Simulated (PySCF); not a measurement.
**Frontier orbitals and the lowest excitations**

Compound: Ga(AsH3)Et3, C6H18AsGa.
Structure used (PBE0-D3(BJ)/def2-SVP), in Å, numbered top down from 1:
```xyz
26
C6H18AsGa angstrom
Ga     0.0174    0.0144   -0.5678
As    -0.0443   -0.0471    2.1859
H     -1.0796    0.7390    2.9641
H      1.1437    0.4064    3.0099
H     -0.2546   -1.3528    2.9245
C      2.0075   -0.0414   -0.7369
C      2.6733   -1.2853   -0.1595
H      2.4378    0.8729   -0.2925
H      2.2286    0.0336   -1.8180
H      3.7675   -1.2954   -0.3055
H      2.5027   -1.3779    0.9280
H      2.2797   -2.2087   -0.6146
C     -0.9236    1.7668   -0.7582
C     -0.2039    2.9559   -0.1314
H     -1.9471    1.6752   -0.3550
H     -1.0560    1.9377   -1.8427
H     -0.7408    3.9098   -0.2749
H     -0.0746    2.8322    0.9588
H      0.8070    3.0887   -0.5498
C     -1.0256   -1.6681   -0.8358
C     -2.4424   -1.6479   -0.2724
H     -0.4584   -2.5245   -0.4316
H     -1.0616   -1.8378   -1.9281
H     -2.9997   -2.5792   -0.4743
H     -2.4495   -1.5110    0.8237
H     -3.0375   -0.8202   -0.6915
```

Theory: PySCF, TDDFT PBE0/def2-SVPD, vertical, gas phase, core orbitals frozen in the response. The PBE0/def2-SVPD calculation is non-relativistic and has no spin–orbit coupling, an omission that weighs most on arsenic and gallium.

Kohn–Sham orbitals with the atoms that hold most of them (Löwdin shares over 4%, at most four atoms; ? is withheld):

```json
{"orbital": "HOMO-3", "ε (eV)": "-9.15", "atoms": "C20 17%, C21 15%, C13 11%, C14 8%"}
{"orbital": "HOMO-2", "ε (eV)": "-8.06", "atoms": "As2 36%, Ga1 10%, C20 8%, C13 8%"}
{"orbital": "HOMO-1", "ε (eV)": "-6.57", "atoms": "C6 31%, Ga1 18%, C20 12%, C7 8%"}
{"orbital": "HOMO", "ε (eV)": "-6.56", "atoms": "C13 27%, C20 20%, Ga1 18%, C14 8%"}
{"orbital": "LUMO", "ε (eV)": "?", "atoms": "?"}
{"orbital": "LUMO+1", "ε (eV)": "-0.04", "atoms": "As2 46%, H3 16%, H5 12%, H4 6%"}
{"orbital": "LUMO+2", "ε (eV)": "-0.04", "atoms": "As2 46%, H4 17%, H5 10%, H3 7%"}
```

Give the leading atoms of the LUMO.

As2 (bonded to Ga and 3 H) 23%; Ga1 (bonded to As and 3 C) 13%; H3 (bonded to As) 13%; H4 (bonded to As) 13%. By element: hydrogen 26% or more, arsenic 23%, gallium 13%.

What is the LUMO energy, and the HOMO–LUMO gap?

ε(LUMO) = -0.22 eV; the gap is 6.35 eV (0.2333 hartree).

Within 0.005 eV of a neighbour in this list lie HOMO-1/HOMO and LUMO+1/LUMO+2 (point group found: C3); within a degenerate set the shares of single atoms can hang on how the components are chosen.

The HOMO–LUMO gap is 6.35 eV. Where does the response calculation put the lowest singlet, and from which orbitals?

S1 is at 5.43 eV (f = 0.0061), 0.92 eV below the gap, made of HOMO-1/HOMO→LUMO (≥90%). S1/S2 lie within about 0.01 eV of each other. 

Next come S2 at 5.43 eV (f 0.0062), HOMO-1/HOMO→LUMO (≥90%); S3 at 5.49 eV (f 0.0017), HOMO-1/HOMO→LUMO+1/LUMO+2 (98%); S4 at 5.53 eV (f 0.0054), HOMO-1/HOMO→LUMO+1/LUMO+2 (≥96%); S5 at 5.54 eV (f 0.0050), HOMO-1/HOMO→LUMO+1/LUMO+2 (≥95%).

Orbitals of the list HOMO-3 to LUMO+2 that lie within 0.01 eV of each other are written together with a slash and their weights summed (≥ marks a lower bound); for degenerate orbitals outside that list single weights are arbitrary.

Löwdin shares depend on the basis, the more so with diffuse functions.

One conformer stands for the species.

The TDDFT PBE0/def2-SVPD run behind this (26 atoms in its input) took 3.9 min of wall time on 2 threads of Intel Xeon Platinum 8175M, with a peak memory of 2.3 GiB. The host was shared with other jobs, which can slow a run.
